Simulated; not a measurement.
System: C₄H₁₄GeO, charge 0, multiplicity 1. 
Structure (B3LYP-D3(BJ)/def2-TZVP minimum search):
```xyz
20

Ge    -0.3589    -0.0973    -0.3184
C     -0.8708    -1.1188     1.2813
C     -0.2639     1.8216     0.1309
C     -1.6942    -0.3497    -1.7469
C      1.3967    -0.7211    -0.9656
H     -1.8363    -0.7827     1.6618
H     -0.9421    -2.1828     1.0525
H     -0.1167    -0.9764     2.0555
H      0.1274     2.3992    -0.7079
H     -1.2564     2.2031     0.3745
H      0.3796     1.9738     0.9974
H     -2.6763    -0.0073    -1.4181
H     -1.7708    -1.4039    -2.0166
H     -1.4149     0.2133    -2.6385
H      1.3058    -1.7226    -1.3885
H      2.1154    -0.7682    -0.1472
H      1.7833    -0.0587    -1.7417
O      2.4136     0.5305     2.2083
H      2.5159     1.2168     2.8759
H      2.5541     0.9742     1.3650
```

Total electronic energies in hartree. Correlated levels leave the core frozen unless marked. No spin-orbit coupling. The frozen core is the preceding noble-gas configuration, with the filled d and f shells of earlier blocks. No relativistic terms. Basis-set limits of correlation are two-point, X^-3; Hartree-Fock from the larger set. [CCSD(T)-MP2]/basis is that difference in the basis named.

```tsv
level	program	energy (Eh)
HF/STO-3G	unnamed code	-2283.40783
RI-HF/aug-cc-pVQZ	unnamed code	-2310.02587
BLYP-D4/def2-TZVPD	unnamed code + dftd4	-2313.16094
revPBE-D4/def2-TZVPD	unnamed code + dftd4	-2313.00623
B3LYP-D4/def2-TZVPD	unnamed code + dftd4	-2313.28884
PBE0-D3(BJ)/def2-TZVP	unnamed code + dftd3	___
r2SCANh/def2-TZVPD	unnamed code	-2313.03512
HSE06-D4/def2-TZVPD	unnamed code + dftd4	-2312.65525
LC-wPBE/def2-TZVPD	unnamed code	-2312.80261
RI-MP2/CBS(aug-cc-pVTZ,aug-cc-pVQZ)	unnamed code	-2311.2643
SCS-MP2/aug-cc-pVDZ	unnamed code	-2310.81680
CCSD/STO-3G	unnamed code	-2283.78559
CCSD(T)/aug-cc-pVTZ	unnamed code	-2311.25292
RI-MP2/CBS(cc-pVTZ,cc-pVQZ)+[CCSD(T)-MP2]/cc-pVDZ	unnamed code	-2311.3733
RI-MP2/CBS(aug-cc-pVTZ,aug-cc-pVQZ)+[CCSD(T)-MP2]/aug-cc-pVTZ	unnamed code	-2311.3773
```

Q: Fill in the missing entries.

A: 
- PBE0-D3(BJ)/def2-TZVP, energy (Eh): -2312.66792
